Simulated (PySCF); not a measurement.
Atomic charges against the basis set

C₄H₅Ga.
Atom-mapped SMILES: `[CH2:1]=[CH:2][C:3]#[C:4][GaH2:5]` (hydrogens: H6, H7 on C1; H8 on C2; H9, H10 on Ga5)

Geometry (PBE0-D3(BJ)/def2-SVP, Å), atoms numbered from 1 in this order:
```xyz
10
C4H5Ga angstrom
C     -2.2883    0.9080    0.1204
C     -1.5919   -0.2356    0.2139
C     -0.1737   -0.3023    0.2692
C      1.0496   -0.3850    0.3177
Ga     2.9547   -0.4998    0.4010
H     -1.7860    1.8778    0.0796
H     -3.3802    0.8971    0.0847
H     -2.1268   -1.1925    0.2536
H      3.6051   -1.8984    0.6596
H      3.7880    0.8095    0.2080
```

PBE0 throughout (PySCF), one geometry, spherical d and f functions. Isolated species at its PBE0-D3(BJ)/def2-SVP geometry, gas phase. The calculation is non-relativistic, for gallium too. The first 7 of 9 kinds of atom are listed.

Mulliken charges (e):

```
      basis  functions      C1      C2      C3      C4     Ga5      H6      H7
   pcSseg-0         71  -0.371  -0.188  -0.283  -0.344  +0.784  +0.242  +0.233
      6-31G         73  -0.311  -0.102  -0.243  -0.176  +0.414  +0.186  +0.172
     6-31G*         98  -0.350  -0.215  +0.270  -0.133  -0.250  +0.197  +0.186
    cc-pVDZ        108  +0.016  -0.204  +0.431  -0.444  +0.206  +0.052  +0.057
   def2-SVP        113  -0.041  -0.119  +0.143  -0.299  +0.319  +0.069  +0.066
aug-cc-pVDZ        173  +0.508  +0.996  +0.997  -1.091  -0.322  -0.398  -0.373
  def2-TZVP        202  -0.218  -0.257  -0.076  -0.066  +0.344  +0.142  +0.139
    cc-pVTZ        233  -0.230  -0.144  +0.163  -0.192  +0.084  +0.128  +0.128
```

IAO charges (e):

```
      basis  functions      C1      C2      C3      C4     Ga5      H6      H7
   pcSseg-0         71  -0.260  -0.159  -0.003  -0.340  +0.541  +0.160  +0.158
      6-31G         73  -0.273  -0.156  -0.002  -0.338  +0.526  +0.165  +0.162
     6-31G*         98  -0.260  -0.153  -0.002  -0.340  +0.521  +0.161  +0.157
    cc-pVDZ        108  -0.265  -0.154  -0.007  -0.342  +0.552  +0.161  +0.158
   def2-SVP        113  -0.256  -0.152  -0.005  -0.339  +0.555  +0.157  +0.154
aug-cc-pVDZ        173  -0.276  -0.156  -0.010  -0.344  +0.560  +0.165  +0.163
  def2-TZVP        202  -0.276  -0.155  -0.008  -0.349  +0.569  +0.165  +0.162
    cc-pVTZ        233  -0.276  -0.155  -0.007  -0.349  +0.567  +0.165  +0.162
```

Problem. Which scheme is steadiest as the basis changes?

Solution. Largest range over the bases for any column: IAO 0.05 e, Mulliken 1.28 e. IAO charges move least and Mulliken charges most, counted in e.

Problem. How much do the charges still move between the two largest bases, def2-TZVP and cc-pVTZ?

Solution. At most, over all atoms: Mulliken 0.260 e, IAO 0.002 e.

Problem. What do the same runs give for the total energy, the frontier levels and the dipole moment?

Solution. 
| basis | energy (Eh) | HOMO (eV) | LUMO (eV) | μ (D) |
| --- | --- | --- | --- | --- |
| pcSseg-0 | -2077.1813 | -7.35 | -2.15 | 1.27 |
| 6-31G | -2079.3646 | -7.03 | -1.99 | 1.25 |
| 6-31G* | -2079.4558 | -6.98 | -2.01 | 1.25 |
| cc-pVDZ | -2079.7158 | -7.10 | -2.06 | 1.11 |
| def2-SVP | -2079.3815 | -7.18 | -2.10 | 1.15 |
| aug-cc-pVDZ | -2079.7230 | -7.20 | -2.16 | 1.05 |
| def2-TZVP | -2079.7952 | -7.20 | -2.13 | 1.09 |
| cc-pVTZ | -2079.8280 | -7.18 | -2.12 | 1.10 |

The dipole is fixed by the density alone, so its range of 0.22 D shows that the density itself changes with the basis, not only its division among atoms.

Time and hardware: 8 timed runs behind this (inputs of 10 atoms) took 4.5 to 27 s of wall time each (median 8.5 s), on one thread of Arm Neoverse V2. Among them: PBE0/pcSseg-0 NMR shielding, 4.5 s; PBE0/6-31G NMR shielding, 5.4 s; PBE0/6-31G* NMR shielding, 8.4 s; PBE0/cc-pVDZ NMR shielding, 8.7 s; PBE0/def2-TZVP NMR shielding, 19 s; PBE0/cc-pVTZ NMR shielding, 27 s. This isn't a like-for-like benchmark. The hosts were shared with other jobs, which can slow a run.
